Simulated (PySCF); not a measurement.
Solvent effects on NMR parameters

Atom-mapped SMILES (the numbers label the heavy atoms): `[CH3:1][C:2](=[O:3])[O:4][SiH:5]([NH2:6])[NH2:7]`. Each H is labelled by its parent atom.

GIAO PBE0/pcSseg-1 in PySCF 2.14.0 with density-fitted response routines on one PBE0-D3(BJ)/def2-SVP conformer, non-relativistic, equivalent nuclei averaged. Solvents enter as an IEF-PCM continuum (chloroform with ε = 4.7, dimethylsulfoxide with ε = 46.8) around the gas-phase geometry. Shifts are referred to TMS computed in the same medium.

Gas phase, δ in ppm: C2 177.0, C1 23.3, Si5 -33.5, H(Si5) 5.12, H(C1) 1.96, H(N6)/H(N7) 0.72. Dipole moment 2.25 D.

(1) How does each δ change in the continuum?

(2) Which of the listed nuclei move most (in ppm), and what does the model miss? (N and O are left out, as their reference compounds move with the solvent too.)

Results:

(1) 
| atoms | environment | Δδ, chloroform | Δδ, dimethylsulfoxide |
| --- | --- | --- | --- |
| C2 | carbonyl carbon | +3.6 | +5.0 |
| C1 | methyl carbon α to a carbonyl | +1.0 | +1.4 |
| Si5 | silicon bonded to 2 N, O, H | +0.4 | +0.6 |
| H(Si5) | hydrogen on a silicon bonded to 2 N, O | -0.09 | -0.13 |
| H(C1) | hydrogen on a methyl carbon α to a carbonyl | +0.14 | +0.19 |
| H(N6)/H(N7) | hydrogen on a nitrogen bonded to Si | +0.30 | +0.41 |

Changes are relative to the gas phase. The dipole moment becomes 2.66 D in chloroform, 2.83 D in dimethylsulfoxide.

(2) C2 (carbonyl carbon, +5.0 ppm) in dimethylsulfoxide. A continuum only polarises the solute; specific hydrogen bonds, the anisotropy of aromatic solvents and changes of geometry or conformer are outside it.

Time and hardware: 3 timed runs behind this (PBE0/pcSseg-1 NMR shielding; inputs of 15 atoms) needed 38 to 41 s of wall time each, on one thread of Arm Neoverse N1. The hosts were shared with other jobs.
